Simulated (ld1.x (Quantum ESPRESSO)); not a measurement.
Cutoff test, Ti, RRKJ

- Element: Ti (Z = 22)
- Generator: ld1.x (Quantum ESPRESSO) 7.5
- Type: norm-conserving RRKJ (Kleinman–Bylander form)
- Functional: PW91
- Relativity: fully relativistic
- Frozen core: [Ne]
- Valence charge: 12
- Reference configuration: 3s2 3p6 3d2 4s2 4p0
- Partial waves: 3s (bound): rc 1.65 bohr; 3p (bound): rc 1.70 bohr; 3d (bound): rc 1.55 bohr
- Local potential: all-electron potential smoothed inside 1.60 bohr (lloc = -1)
- Core correction: Bessel-smoothed model core inside 0.85 bohr

Open shells are filled in proportion to 2j + 1 (rel_dist='average').

Occupied shells without a wave of their own: 4s. They enter only through the test configuration that unscreens the potential, and ld1.x also counts them in the model core charge.

The pseudo-atom Hamiltonian at the reference potential is diagonalised in spherical Bessel functions j_l(qr) that vanish at 20 bohr, with q² up to the cutoff. All-electron valence levels (Ry): 3s -4.6033, 4s -0.3313, 3p1/2 -2.8913, 4p1/2 -0.1118, 3p3/2 -2.8427, 4p3/2 -0.1098, 3d3/2 -0.3197, 3d5/2 -0.3163.

**Question.** How do the lowest levels (Ry) of each channel move with the cutoff, and are there ghosts?

**Answer.**

```
cutoff (Ry)     s #1     s #2  p1/2 #1  p1/2 #2  p1/2 #3  p3/2 #1  p3/2 #2  d3/2 #1  d5/2 #1  d5/2 #2    f #1    f #2  Σ f·Δε (mRy)
          8  -4.5034  -0.3100  -1.6810  -0.0561   0.0675  -1.6708  -0.0558   0.0329   0.0329   0.1083  0.1096  0.2165        8023.5
         12  -4.5765  -0.3227  -2.2425  -0.0791   0.0585  -2.2211  -0.0784   0.0285   0.0285   0.1021  0.1096  0.2165        4518.7
         15  -4.5779  -0.3235  -2.5423  -0.0922   0.0541  -2.5116  -0.0911   0.0252   0.0252   0.0980  0.1096  0.2165        2745.8
         21  -4.5851  -0.3238  -2.7712  -0.1032   0.0507  -2.7305  -0.1018   0.0070   0.0071   0.0826  0.1096  0.2165        1361.2
         25  -4.5910  -0.3243  -2.8474  -0.1073   0.0495  -2.8022  -0.1057  -0.0105  -0.0103   0.0743  0.1096  0.2165         874.5
         35  -4.6014  -0.3253  -2.8876  -0.1097   0.0488  -2.8393  -0.1080  -0.1353  -0.1340   0.0564  0.1096  0.2165         374.6
         45  -4.6024  -0.3254  -2.8900  -0.1100   0.0487  -2.8414  -0.1081  -0.2534  -0.2508   0.0518  0.1096  0.2165         124.6
         50  -4.6025  -0.3254  -2.8900  -0.1100   0.0487  -2.8414  -0.1081  -0.2922  -0.2890   0.0508  0.1096  0.2165          47.5
         60  -4.6025  -0.3254  -2.8900  -0.1100   0.0487  -2.8414  -0.1081  -0.3119  -0.3085   0.0504  0.1096  0.2165           8.0
         70  -4.6026  -0.3254  -2.8900  -0.1100   0.0487  -2.8414  -0.1081  -0.3155  -0.3121   0.0503  0.1096  0.2165           0.7
         90  -4.6026  -0.3254  -2.8900  -0.1100   0.0487  -2.8414  -0.1081  -0.3158  -0.3123   0.0503  0.1096  0.2165           0.3
        400  -4.6026  -0.3254  -2.8900  -0.1100   0.0487  -2.8414  -0.1081  -0.3159  -0.3124   0.0503  0.1096  0.2165           0.0
```

Result: no extra level below or beside the all-electron valence levels (s, p1/2, p3/2, d3/2, d5/2, f tested); 10 mRy is reached at 60 Ry and 1 mRy at 70 Ry.

ld1.x takes every shell without a wave as core, so the model core holds the 4s electrons as well and exchange and correlation see them twice. This cancels in the reference configuration, but the file is broken for other ones, and its errors say nothing about a proper core correction. Its largest configuration-test error is -823 meV.

The run behind this took 2.2 s of wall time on one thread (processor not recorded).
